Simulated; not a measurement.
**Four-centre ligand exchange**

Start structure (CH6ClMgN, closed shell), relaxed at PBE0-D4/def2-TZVP:

```
10
angstrom
Mg -0.3243 -0.5062 -1.7312
H 0.9712 -1.0898 -2.6842
Cl -2.5267 -0.3948 -1.3428
H 1.2783 0.9957 -0.0958
N 0.3268 0.6529 -0.0139
C 0.1722 -0.1224 1.2284
H -0.2789 1.4673 0.0271
H 0.8264 -0.9948 1.1932
H 0.4154 0.4578 2.1216
H -0.8604 -0.4658 1.2977
```

The step: CH₅N ([CH3][NH2]) + MgHCl ([MgH][Cl]) → CH₄ClMgN ([CH3][NH][Mg][Cl]) + H₂; bonds formed: H2–H4; dative contacts that become bonds: Mg1–N5; bonds broken: Mg1–H2, H4–N5. Program: an electronic-structure code. Basis: def2-TZVPP and def2-QZVPP. Cores are frozen in the correlated methods. The outer core shell of Li, Na, Mg and K is correlated. The def2 sets are not built for correlating such inner shells, so the correlated values are less sure here. Extrapolation: Hartree–Fock as exp(−7.88 √X), correlation as X^−2.97. Energies below are by CCSD(T) at an estimated basis limit (MP2 extrapolated from triple and quadruple zeta, plus CCSD(T) − MP2 in triple zeta).

(1) What are the electronic barrier and the energy of the step, from the start structure to the end structure? (Judge from chemistry; the value comes from the calculation.)

The T1 diagnostic stays at or below 0.010.

Results:

(1) The calculation gives: Barrier 29.50 kcal/mol; step energy 16.45 kcal/mol (uphill); reverse barrier, their difference, 13.05 kcal/mol. Barrier and step energy count from the start structure, the reverse barrier from the end structure.

The saddle point: One imaginary mode of 924i cm⁻¹.
| pair | start (Å) | saddle (Å) | end (Å) |
| --- | --- | --- | --- |
| Mg1–N5 | 2.17 | 1.98 | 1.88 |
| H2–H4 | 3.34 | 0.95 | 0.75 |
| Mg1–H2 | 1.71 | 1.95 | 2.27 |
| H4–N5 | 1.01 | 1.48 | 2.87 |

Zero-point energy (harmonic, PBE0-D4): ZPE is 46.24 kcal/mol at the start and 42.87 kcal/mol at the saddle, so the barrier goes from 29.50 to 26.14 kcal/mol.

Labels in which every atom is bracketed show which atoms are joined, not bond orders.

For scale, one of the runs: CCSD(T)/def2-TZVPP, 220 basis functions, launched by `dft run in.yaml --threads 4 --pin off --events-out ev --progress --plain --max-ram 9574MiB`. Hardware: 4 CPU threads of a Oxide Virtual Turin-like, shared host. Wall time 61 s; peak host memory 3.7 GiB.
